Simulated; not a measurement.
Born–Oppenheimer molecular dynamics of BClH4O2 (8 atoms, charge 0, multiplicity 1). It starts at the highest image of a converged band. Of that band: The profile has 2 maxima (images 1, 5) with wells between them (image 3): this band takes more than one step, which may be the mechanism or a detour left from its start path. Neighbouring images differ by up to 2.6 eV, so the band resolves the path poorly. A vibrational analysis at the climbing image gives one clearly imaginary mode, 1943i cm⁻¹: a first-order saddle point.

Method: RHF/def2-SVP.

| Item | Value |
| --- | --- |
| ensemble | NVE (velocity Verlet) |
| time step | 0.5 fs |
| steps asked | 200 |
| starting velocities drawn for | 300 K |
| seed | 4969 |

Frames 2.5 fs apart, positions in Å, forces in eV/Å.

Velocities at 70 fs (Å/ps):

```
B 1.48 -5.14 -24.91
O 1.29 -2.45 21.36
H -48.26 -6.07 33.34
O 8.06 4.67 -1.32
H -36.88 10.10 -16.29
Cl -1.00 1.55 -2.10
H -19.19 -37.59 -1.19
H -25.03 -1.15 7.19
```

```xyz
8
Properties=species:S:1:pos:R:3:forces:R:3 time_fs=70 energy_less_start_eV=-1.002 T=1595
B 0.262 0.322 -1.014 0.39 -3.10 2.23
O -0.228 -0.048 2.699 0.74 1.87 -5.35
H -0.703 -0.578 2.006 0.79 0.94 2.02
O 1.289 -0.373 -0.418 -1.40 -0.05 -0.63
H 1.174 -1.252 -0.041 -0.27 1.10 -0.26
Cl -1.501 -0.265 -0.678 1.84 0.84 -0.62
H 0.641 1.211 -1.633 -0.55 1.21 -0.80
H 0.184 0.657 2.026 -1.55 -2.81 3.41
8
Properties=species:S:1:pos:R:3:forces:R:3 time_fs=72.5 energy_less_start_eV=-1.324 T=1997
B 0.267 0.298 -1.068 0.30 -3.57 3.43
O -0.224 -0.052 2.743 -1.04 -1.14 -1.02
H -0.794 -0.562 2.150 0.47 0.36 1.11
O 1.306 -0.361 -0.423 -2.07 1.13 -1.65
H 1.077 -1.206 -0.083 -0.07 -0.30 0.49
Cl -1.502 -0.260 -0.683 1.95 0.69 -0.70
H 0.586 1.173 -1.676 -0.10 2.06 -1.59
H 0.086 0.584 2.132 0.56 0.78 -0.07
8
Properties=species:S:1:pos:R:3:forces:R:3 time_fs=75 energy_less_start_eV=-1.322 T=1998
B 0.273 0.258 -1.105 0.66 0.22 1.38
O -0.224 -0.060 2.785 0.41 -1.94 3.57
H -0.872 -0.534 2.352 -1.67 -1.18 -0.99
O 1.315 -0.345 -0.434 -2.54 0.25 -1.58
H 0.977 -1.167 -0.100 0.53 -0.02 0.55
Cl -1.499 -0.255 -0.690 1.90 0.41 -0.65
H 0.518 1.237 -1.799 -0.54 -0.85 0.32
H 0.023 0.575 2.217 1.25 3.11 -2.61
8
Properties=species:S:1:pos:R:3:forces:R:3 time_fs=77.5 energy_less_start_eV=-1.020 T=1617
B 0.282 0.217 -1.134 -0.19 2.42 -0.09
O -0.223 -0.075 2.837 0.11 2.14 -2.65
H -1.014 -0.549 2.516 1.35 1.26 0.11
O 1.315 -0.328 -0.451 -2.56 -1.00 -0.95
H 0.910 -1.129 -0.085 1.19 0.61 0.38
Cl -1.494 -0.248 -0.698 1.76 0.13 -0.55
H 0.423 1.260 -1.908 -0.20 -2.15 1.25
H 0.019 0.702 2.187 -1.46 -3.41 2.50
8
Properties=species:S:1:pos:R:3:forces:R:3 time_fs=80 energy_less_start_eV=-1.341 T=2022
B 0.291 0.189 -1.162 -1.51 2.34 -0.29
O -0.222 -0.083 2.881 -1.13 0.01 -1.02
H -1.091 -0.503 2.679 1.92 1.36 0.07
O 1.306 -0.315 -0.472 -1.21 -0.50 -0.84
H 0.908 -1.062 -0.043 0.76 -0.30 0.84
Cl -1.485 -0.242 -0.708 1.50 -0.11 -0.37
H 0.317 1.164 -1.950 0.45 -1.41 0.72
H -0.058 0.664 2.277 -0.78 -1.39 0.89
8
Properties=species:S:1:pos:R:3:forces:R:3 time_fs=82.5 energy_less_start_eV=-1.234 T=1895
B 0.291 0.173 -1.191 -2.37 -0.26 1.53
O -0.223 -0.092 2.923 1.74 -4.08 3.78
H -1.080 -0.390 2.845 -2.25 -0.91 -0.10
O 1.292 -0.303 -0.495 -0.10 -0.69 -0.22
H 0.953 -1.006 0.045 0.52 -0.04 0.52
Cl -1.474 -0.235 -0.717 1.08 -0.27 -0.11
H 0.237 0.994 -1.958 0.86 1.27 -1.61
H -0.174 0.588 2.387 0.51 4.97 -3.78
8
Properties=species:S:1:pos:R:3:forces:R:3 time_fs=85 energy_less_start_eV=-1.364 T=2056
B 0.278 0.156 -1.213 -2.64 -0.70 1.49
O -0.221 -0.112 2.974 -1.16 2.94 -2.52
H -1.157 -0.310 3.010 0.64 -0.25 0.23
O 1.277 -0.295 -0.519 0.60 -1.49 1.19
H 1.029 -0.949 0.158 0.45 1.04 -0.77
Cl -1.461 -0.229 -0.727 0.59 -0.28 0.13
H 0.207 0.887 -2.053 0.98 1.45 -1.93
H -0.267 0.700 2.353 0.54 -2.72 2.18
8
Properties=species:S:1:pos:R:3:forces:R:3 time_fs=87.5 energy_less_start_eV=-1.410 T=2116
B 0.250 0.137 -1.228 -2.01 1.14 -1.49
O -0.222 -0.123 3.017 -3.78 2.73 -1.90
H -1.208 -0.252 3.183 2.93 -0.13 -0.16
O 1.265 -0.292 -0.539 1.23 -0.56 0.75
H 1.129 -0.839 0.234 -0.16 0.41 -0.45
Cl -1.447 -0.224 -0.737 0.07 -0.19 0.27
H 0.235 0.854 -2.245 0.84 -0.78 1.04
H -0.326 0.693 2.415 0.88 -2.61 1.94
8
Properties=species:S:1:pos:R:3:forces:R:3 time_fs=90 energy_less_start_eV=-1.283 T=1959
B 0.213 0.123 -1.249 0.18 1.09 -2.24
O -0.235 -0.126 3.056 0.88 -4.50 3.04
H -1.113 -0.205 3.353 -0.88 -0.82 0.80
O 1.257 -0.290 -0.557 0.82 0.50 -0.53
H 1.222 -0.704 0.286 -0.53 -0.20 0.26
Cl -1.433 -0.218 -0.746 -0.71 -0.12 0.39
H 0.310 0.784 -2.386 0.20 -1.26 2.22
H -0.340 0.577 2.559 0.04 5.32 -3.94
8
Properties=species:S:1:pos:R:3:forces:R:3 time_fs=92.5 energy_less_start_eV=-1.548 T=2287
B 0.176 0.115 -1.283 2.53 0.00 -1.11
O -0.247 -0.139 3.101 0.67 1.53 -1.52
H -1.052 -0.200 3.568 -0.75 -0.11 0.42
O 1.252 -0.287 -0.576 0.17 0.47 0.28
H 1.283 -0.576 0.341 -0.72 0.15 -0.99
Cl -1.420 -0.213 -0.754 -1.63 -0.08 0.53
H 0.398 0.644 -2.403 -0.39 -0.55 1.38
H -0.341 0.663 2.552 0.12 -1.41 1.01
8
Properties=species:S:1:pos:R:3:forces:R:3 time_fs=95 energy_less_start_eV=-1.062 T=1672
B 0.153 0.106 -1.322 3.49 -1.57 1.81
O -0.257 -0.150 3.143 -2.00 2.81 -0.45
H -1.023 -0.202 3.794 2.20 0.59 -2.24
O 1.248 -0.282 -0.594 -0.23 0.85 -0.01
H 1.302 -0.443 0.346 -0.75 -0.14 -0.66
Cl -1.410 -0.208 -0.762 -2.26 0.00 0.62
H 0.466 0.475 -2.350 -0.28 0.84 -1.69
H -0.340 0.713 2.573 -0.17 -3.38 2.62
8
Properties=species:S:1:pos:R:3:forces:R:3 time_fs=97.5 energy_less_start_eV=-1.137 T=1760
B 0.149 0.089 -1.352 3.65 -1.74 1.89
O -0.273 -0.152 3.183 0.59 -4.07 2.35
H -0.888 -0.173 3.908 0.20 0.36 -0.52
O 1.242 -0.275 -0.613 -0.25 1.04 -0.97
H 1.278 -0.317 0.319 -0.56 -0.39 0.74
Cl -1.404 -0.203 -0.768 -2.41 0.13 0.61
H 0.516 0.349 -2.385 -0.44 0.92 -2.22
H -0.349 0.601 2.722 -0.77 3.74 -1.88
```

Of the whole run (100 fs, mean temperature of the second half 1868 K): The conserved energy stayed within 1.3 meV per atom of its start (net change -0.85 meV per atom), so the integration is sound. The kinetic energy rose, since the run started high on the potential surface and went downhill. It ends in pieces (BClH2O + H2O), so much of that is their flight and rotation, not heat. A run of 0.1 ps of so small a system gives no equilibrium averages. The orbitals stay closed-shell, which can raise the energy where a bond breaks towards radicals; this wasn't checked here.

Run time: 5.7 min on 1 thread of Arm Neoverse N1 (shared host), peak memory 0.13 GiB.
